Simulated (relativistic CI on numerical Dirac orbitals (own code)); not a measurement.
Fm⁶⁰⁺: q coefficients and field-shift factors

Calculated at this level of theory: Dirac-Coulomb-Breit CI, separate exchange-only KLI orbitals for each configuration, derivatives by finite differences, unscaled Slater integrals, QED left out (own radial code, finite nucleus).

CI space (outside the closed core [Ar] 3d10 4s2): 4p6 4d4, 4p6 4d3 4f, 4p5 4d5, 4p6 4d2 4f2, 4p6 4d2 5s2. Levels of other configurations are missing.

With x = (α/α₀)² − 1 an excitation energy changes as ω = ω₀ + qx; K = 2q/ω₀ is the relative enhancement. Terms are leading LS components, so labels can repeat. The field-shift factor is F = δν/δ⟨r²⟩ for the transition from the lowest level.

Lowest level 4p6 4d4 3P_0.

| Level | ω₀ (cm⁻¹) | q (cm⁻¹) | F (GHz/fm²) |
| --- | --- | --- | --- |
| 4p6 4d4 5D_1 | 672050 | 748500 | 91.4 |
| 4p6 4d4 3F_4 | 737871 | 744500 | 93.1 |
| 4p6 4d4 5D_2 | 755355 | 753300 | 94.5 |
| 4p6 4d4 3F_3 | 770470 | 750900 | 94.7 |
| 4p6 4d4 5D_2 | 1385725 | 1.491e+06 | 184 |
| 4p6 4d4 5D_0 | 1388446 | 1.497e+06 | 184 |
| 4p6 4d4 3H_4 | 1408284 | 1.495e+06 | 185 |
| 4p6 4d4 5D_3 | 1415973 | 1.498e+06 | 185 |
| 4p6 4d4 3H_5 | 1437563 | 1.491e+06 | 185 |
| 4p6 4d4 1I_6 | 1456275 | 1.489e+06 | 186 |
| 4p6 4d4 3D_1 | 1461923 | 1.5e+06 | 187 |
| 4p6 4d4 3F_3 | 1474001 | 1.491e+06 | 186 |
| 4p6 4d4 3G_4 | 1483671 | 1.494e+06 | 187 |

At this charge energies of transitions that change n are usually good to better than 1 %, and those within a shell (Δn = 0) to a few per cent.

Q: Which transition from the lowest level has the largest |K|?

A: 4p6 4d4 5D_1 at 672050 cm⁻¹, K = 2.23.
